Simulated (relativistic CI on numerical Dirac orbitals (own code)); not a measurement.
## Line list: Electric-dipole lines, Cm⁶⁴⁺

These numbers are calculated, not measured: Dirac-Coulomb-Breit CI, KLI orbitals optimised for each configuration, a model potential for QED, unscaled Slater integrals (own radial code, finite nucleus).

CI space (outside the closed core [Ar] 3d10): 4s2 4p2, 4s2 4p 4d, 4s 4p3, 4s2 4d2, 4p4, 4s2 4p 4f, 4s 4p2 4d, 4s2 4f2, 4s 4p2 4f, 4p2 4d2, 4s2 4d 4f, 4s 4p 4d2, 4p3 4d, 4p2 4f2, 4s 4p 4d 4f, 4p3 4f, 4s 4p 4f2, 4p2 4d 4f, 4s2 4d 5s, 4s2 4p 5s, 4s2 4f 5s, 4s2 4p 5p, 4s 4p 4d 5s, 4p3 5s, 4s2 4p 5d, 4s 4p2 5s, 4s 4p 4f 5s, 4s2 4p 5f, 4p2 4d 5s, 4s2 4p 5g, 4s 4p2 5p, 4p2 4f 5s, 4s2 5s2, 4s 4p2 5d, 4s 4p2 5f, 4s2 4p 6s. Levels of other configurations are missing.

| λ vac (nm) | Lower | Upper | A (s⁻¹) | log gf | S velocity/length |
| --- | --- | --- | --- | --- | --- |
| 1.8780 | 4s2 4p 4d 3F°_2 [6] | 4s2 4d2 3F_2 [65] | 8.45e+12 | 0.35 | 1.00 |
| 1.9030 | 4s 4p2 4d 3D_1 [10] | 4s 4p 4d2 3D°_1 [95] | 1.39e+13 | 0.36 | 0.97 |
| 1.9049 | 4s 4p2 4d 3D_2 [12] | 4s 4p 4d2 3D°_2 [98] | 1.13e+13 | 0.49 | 0.96 |
| 1.9075 | 4s2 4p2 3P_0 [1] | 4s2 4p 4d 3D°_1 [7] | 1.29e+13 | 0.33 | 1.01 |
| 1.9128 | 4s 4p3 3D°_1 [5] | 4s 4p2 4d 3F_2 [52] | 7.34e+12 | 0.30 | 1.01 |
| 1.9129 | 4s2 4p2 3P_1 [2] | 4s2 4p 4d 3P°_1 [29] | 8.52e+12 | 0.15 | 1.00 |
| 1.9210 | 4s2 4p2 3P_1 [2] | 4s2 4p 4d 3D°_2 [26] | 4.62e+12 | 0.11 | 1.01 |
| 1.9223 | 4s 4p3 3P°_2 [4] | 4s 4p2 4d 3D_2 [48] | 9.75e+12 | 0.43 | 1.01 |
| 1.9232 | 4s 4p3 3D°_1 [5] | 4s 4p2 4d 3D_1 [51] | 1.19e+13 | 0.30 | 1.00 |
| 1.9312 | 4s 4p3 3P°_2 [4] | 4s 4p2 4d 3D_3 [46] | 6.52e+12 | 0.41 | 1.01 |
| 1.9319 | 4s2 4p 4f 3G_4 [25] | 4s2 4d 4f 3H°_5 [181] | 7.88e+12 | 0.69 | 1.01 |
| 1.9338 | 4s 4p2 4f 3F°_4 [38] | 4s 4p 4d 4f 3G_5 [259] | 9.02e+12 | 0.75 | 1.00 |
| 1.9340 | 4s2 4p2 1D_2 [3] | 4s2 4p 4d 3F°_3 [27] | 7.68e+12 | 0.48 | 1.01 |
| 1.9388 | 4s 4p3 3D°_3 [17] | 4s 4p2 4d 3F_4 [158] | 6.13e+12 | 0.49 | 1.01 |
| 1.9395 | 4s2 4p2 1D_2 [3] | 4s2 4p 4d 3D°_2 [26] | 6.92e+12 | 0.29 | 1.00 |
| 1.9538 | 4s2 4p 4d 3F°_3 [9] | 4s2 4d2 1G_4 [75] | 6.29e+12 | 0.51 | 1.02 |
| 1.9660 | 4s2 4p 4d 3D°_1 [7] | 4s2 4d2 3F_2 [65] | 1.07e+13 | 0.49 | 1.01 |
| 2.1472 | 4s2 4p 4d 3F°_4 [30] | 4s 4p2 4d 3F_4 [192] | 6.72e+12 | 0.62 | 0.99 |
| 2.1568 | 4s2 4p 4d 3F°_3 [9] | 4s 4p2 4d 1F_3 [69] | 3.86e+12 | 0.28 | 0.99 |
| 2.1621 | 4s2 4p 4d 3F°_2 [6] | 4s 4p2 4d 3G_3 [50] | 5.18e+12 | 0.40 | 1.00 |
| 2.1649 | 4s2 4p 4d 3F°_3 [27] | 4s 4p2 4d 3F_3 [173] | 8.07e+12 | 0.60 | 0.99 |
| 2.1680 | 4s2 4p2 1D_2 [3] | 4s 4p3 3S°_1 [22] | 5.51e+12 | 0.07 | 0.99 |
| 2.1779 | 4s2 4p2 1D_2 [3] | 4s 4p3 1D°_2 [20] | 6.14e+12 | 0.34 | 0.99 |
| 2.1887 | 4s2 4p 4d 3D°_1 [7] | 4s 4p2 4d 3F_2 [52] | 6.48e+12 | 0.37 | 1.00 |
| 2.2127 | 4s2 4p 4d 3F°_3 [9] | 4s 4p2 4d 3F_4 [63] | 3.03e+12 | 0.30 | 1.00 |
| 2.2167 | 4s2 4p 4d 3P°_2 [8] | 4s 4p2 4d 3D_3 [62] | 5.24e+12 | 0.43 | 1.00 |
| 3.6930 | 4s2 4p2 3P_2 [11] | 4s2 4p 4d 3D°_3 [33] | 2.03e+12 | 0.46 | 1.02 |
| 3.7909 | 4s2 4p2 3P_1 [2] | 4s2 4p 4d 3P°_2 [8] | 1.02e+12 | 0.04 | 1.02 |
| 3.8111 | 4s 4p3 3P°_2 [4] | 4s 4p2 4d 3D_3 [14] | 8.47e+11 | 0.11 | 1.01 |
| 3.8453 | 4s2 4p2 1D_2 [3] | 4s2 4p 4d 3F°_3 [9] | 8.83e+11 | 0.14 | 1.02 |

Terms are leading LS components. Brackets give the number of a level in order of energy, since labels repeat. The list gives strong lines, with weight on those to low levels, among the lowest 400 of 1751 levels, so that lines to higher ones, which can be the strongest, are missing. Levels whose partners in the same complex of configurations lie outside the list can be far off, and so can their lines. Rates are taken at the computed energies, electric ones in the length gauge. A velocity-to-length ratio far from 1 marks an uncertain rate.

At this charge energies of transitions that change n are usually good to better than 1 %, and those within a shell (Δn = 0) to a few per cent.

(1) From the table, what is the radiative lifetime of 4s2 4d2 3F_2?

Results:

(1) The listed rates from this level add up to about 1.91e+13 s⁻¹, 99 % of its decay; with all channels τ = 5.19e-14 s.

LS names give the leading component of a level, which can be under half, so a name can repeat, a term be missing and a line seem to break the LS rules.

The calculation behind this needed 3.2 s on one thread (processor not recorded).
